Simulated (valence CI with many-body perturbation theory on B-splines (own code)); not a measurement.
## Energy levels of Lv XLVI

Computed by relativistic CI+MBPT: three valence electrons over a frozen Dirac-Fock core [Xe] 4f14, a basis of 9 s, 9 p, 10 d, 8 f, 5 g, 3 h, 1 i functions for each j, with the one-electron correlation potential Σ1, the two-electron term Σ2, the three-electron term Σ3, Breit, model QED; selected CI, second order for the rest (own B-spline code, finite nucleus).

The last digits are not significant, and no measured levels were compared; by estimate large intervals hold to a few tenths of a per cent, small ones and those within an open d or f shell to about a per cent. The list stops below the first excitations out of the core. Only levels of the ground parity were solved; by the run's estimate the other parity begins above the list, which can be wrong where configurations are misplaced. The start configuration was taken from a lighter ion of the sequence.

Levels 1 to 16 of 16, with energies above the lowest level, (5d3/2^3) J=3/2. "Leading %" is the weight of the configuration and term that name the level; weights of strongly mixed levels are sums over their largest components and can fall short. In the jj column 3d3/2^4 stands for four electrons in 3d with j = 3/2. Lifetimes count E1, E2, E3, M1 and M2 decay at the calculated energies, and are blank where another channel may lead or the interval is too uncertain; long ones can be off by a factor of two.

| No. | Configuration | Term | J | E (cm⁻¹) | Leading % | Second component | Lifetime | Leading jj |
| --- | --- | --- | --- | --- | --- | --- | --- | --- |
| 1 | 5d3 | 2D | 3/2 | 0 | 43 | 39 % 5d3 4F |  | 5d3/2^3 (100 %) |
| 2 | 5d3 | 4F | 5/2 | 383430 | 78 | 19 % 5d3 2D | 830 ns | 5d3/2^2 5d5/2 (100 %) |
| 3 | 5d3 | 4P | 3/2 | 397570 | 38 | 35 % 5d3 4F | 1.07 μs | 5d3/2^2 5d5/2 (100 %) |
| 4 | 5d3 | 2H | 9/2 | 413260 | 50 | 40 % 5d3 2G |  | 5d3/2^2 5d5/2 (100 %) |
| 5 | 5d3 | 4P | 1/2 | 413370 | 56 | 44 % 5d3 2P | 2.83 μs | 5d3/2^2 5d5/2 (100 %) |
| 6 | 5d3 | 2G | 7/2 | 414310 | 51 | 25 % 5d3 4F | 216 μs | 5d3/2^2 5d5/2 (99 %) |
| 7 | 5d3 | 2D | 5/2 | 480160 | 52 | 25 % 5d3 2F | 12.0 μs | 5d3/2^2 5d5/2 (99 %) |
| 8 | 5d3 | 4F | 7/2 | 791310 | 73 | 25 % 5d3 2G | 494 ns | 5d3/2 5d5/2^2 (100 %) |
| 9 | 5d3 | 4F | 9/2 | 807190 | 47 | 39 % 5d3 2H | 832 ns | 5d3/2 5d5/2^2 (100 %) |
| 10 | 5d3 | 4P | 3/2 | 817330 | 40 | 36 % 5d3 2D | 458 ns | 5d3/2 5d5/2^2 (100 %) |
| 11 | 5d3 | 2P | 1/2 | 825750 | 56 | 44 % 5d3 4P | 668 ns | 5d3/2 5d5/2^2 (100 %) |
| 12 | 5d3 | 4P | 5/2 | 826160 | 50 | 28 % 5d3 2D | 770 ns | 5d3/2 5d5/2^2 (99 %) |
| 13 | 5d3 | 2H | 11/2 | 833470 | 100 |  | 2.19 μs | 5d3/2 5d5/2^2 (100 %) |
| 14 | 5d3 | 2F | 7/2 | 854970 | 73 | 25 % 5d3 2G | 1.72 μs | 5d3/2 5d5/2^2 (100 %) |
| 15 | 5d3 | 2F | 5/2 | 855970 | 45 | 43 % 5d3 2D | 1.35 μs | 5d3/2 5d5/2^2 (99 %) |
| 16 | 5d3 | 2D | 3/2 | 911490 | 85 | 11 % 5d3 2P | 1.03 μs | 5d3/2 5d5/2^2 (99 %) |

The ionisation energy to 5d2 3F_2 of the next ion comes out as 1795.6 eV. All 16 levels together are meant to be complete up to 1158700 cm⁻¹.

Timing: the run behind this took 78 s on one thread of Arm Neoverse V1. The host was shared, so the time is rough.
